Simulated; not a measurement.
A set of 12 reactions (substitution), with CCSD(T)/CBS values in kJ/mol:

```csv
reaction,ΔE
`CC(C)[O][Zn][Cl]` + `[AlH2][SH]` → `C[S][AlH2]` + `CC[O][Zn][Cl]`,42.1
`C[S][Mg][S]C` + `[OH][Cd][OH]` → `C[O][Cd][OH]` + `C[S][Mg][SH]`,36.0
`OC[Te][GeH3]` + `C[SiH2]O` → `C[SiH2]OCO` + `[GeH3][TeH]`,15.3
`NC(N)(N)[SiH3]` + H–F → `NC(N)(N)F` + SiH₄,-18.4
`C[CH2][MgH]` + `[OH][Ga]([F])[Cl]` → `CC[O][Ga]([F])[Cl]` + `[MgH2]`,52.4
`CC(=N)C(C)=O` + HBr → `CC(=O)C(=N)Br` + CH₄,14.1
`F[SiH2]C#[C][GeH3]` + H–F → `FC#[C][GeH3]` + `F[SiH3]`,185.2
`N=C([SiH3])[SiH2]N` + H–F → `N=C(F)[SiH3]` + `N[SiH3]`,32.5
`C=CC(=C)C` + H₂Se → `C=C(C)[SeH]` + `C=C`,31.9
`CC(O)(F)CF` + `C=N` → `C=NC(C)(O)F` + `CF`,11.0
`C=N/C([SiH3])=C\O` + HCl → `C=N/C([SiH3])=C\Cl` + H₂O,-15.6
`[GeH3]/[CH]=C\Br` + H–F → `F/C=[CH]/[GeH3]` + HBr,25.0
```

Computed with an electronic-structure code on PBE0-D4/def2-TZVP structures; ΔE is electronic, products minus reactants. CBS: MP2 limit from def2 TZ/QZ plus the TZ coupled-cluster correction, frozen cores. This one scheme is used for every species. Double bonds are as drawn, so ΔE can hold a change between cis and trans. DFT in def2-TZVPP. B3LYP here is the variant with VWN-RPA as its local correlation; programs differ in this. def2 core potentials past Kr. For Br, Cd, Ga, Ge, Mg, Se, Te outer-core shells are correlated without core-valence functions, which leaves a few kJ/mol of doubt a bond. Scalar relativity is left out up to krypton. One conformer a species, not always the lowest.

(1) Give the mean, mean absolute and largest difference (level minus CCSD(T)/CBS, kJ/mol) for: PBE-D4, r2SCAN-D4, B3LYP-D4, ωB97M-V, B2PLYP, PBE, r2SCAN, PBE0, SCS-MP2/def2-TZVPP, CCSD/def2-TZVPP, CCSD(T)/def2-TZVPP, HF/def2-QZVPP, MP2/def2-QZVPP, SCS-MP2/def2-QZVPP. (Best estimate.)

The largest T1 diagnostic in the set is 0.017, for `C[O][Cd][OH]` (customary mark 0.02).

CCSD(T)/CBS is a level of theory with its own doubt, and the functionals carry their triple-zeta basis error, so these figures describe this set and don't rank the functionals.

Results:

(1) The program gave:
| level | mean | mean absolute | largest |
| --- | --- | --- | --- |
| PBE-D4 | -6.9 | 8.3 | -26.8 |
| r2SCAN-D4 | -8.2 | 10.6 | -21.6 |
| B3LYP-D4 | -8.2 | 9.7 | -19.7 |
| ωB97M-V | -7.0 | 8.6 | -19.2 |
| B2PLYP | -7.6 | 8.7 | -18.9 |
| PBE | -8.9 | 10.6 | -31.2 |
| r2SCAN | -8.8 | 11.1 | -24.2 |
| PBE0 | -7.5 | 9.7 | -25.1 |
| SCS-MP2/def2-TZVPP | -3.8 | 4.0 | -8.9 |
| CCSD/def2-TZVPP | -4.5 | 6.9 | -13.7 |
| CCSD(T)/def2-TZVPP | -3.5 | 4.8 | -9.2 |
| HF/def2-QZVPP | -15.1 | 21.2 | -48.0 |
| MP2/def2-QZVPP | 2.4 | 5.5 | 11.1 |
| SCS-MP2/def2-QZVPP | -1.7 | 2.1 | -4.0 |

Wall-clock times of runs on species here (2 to 14 atoms): PBE-D4/def2-TZVPP single point (44 runs), 0.2 to 8.5 s each on 2 to 4 threads, plus one NVIDIA H100 GPU for 2 of the runs; r2SCAN-D4/def2-TZVPP single point (44 runs), 0.45 to 13 s each on 2 to 4 threads, plus one NVIDIA H100 GPU for 2 of the runs; MP2/def2-QZVPP single point (25 runs), 1.9 to 48 s each on 2 to 4 threads, plus one NVIDIA H100 GPU for 2 of the runs; PBE0-D4/def2-TZVP vibrational analysis (34 runs), 0.8 s to 9 min each on 2 to 4 threads, plus one NVIDIA H100 GPU for 2 of the runs. They ran on various AMD EPYC, Arm Neoverse and Intel Xeon processors (where recorded). Some hosts and some GPUs were shared with other jobs. The program was a development build.
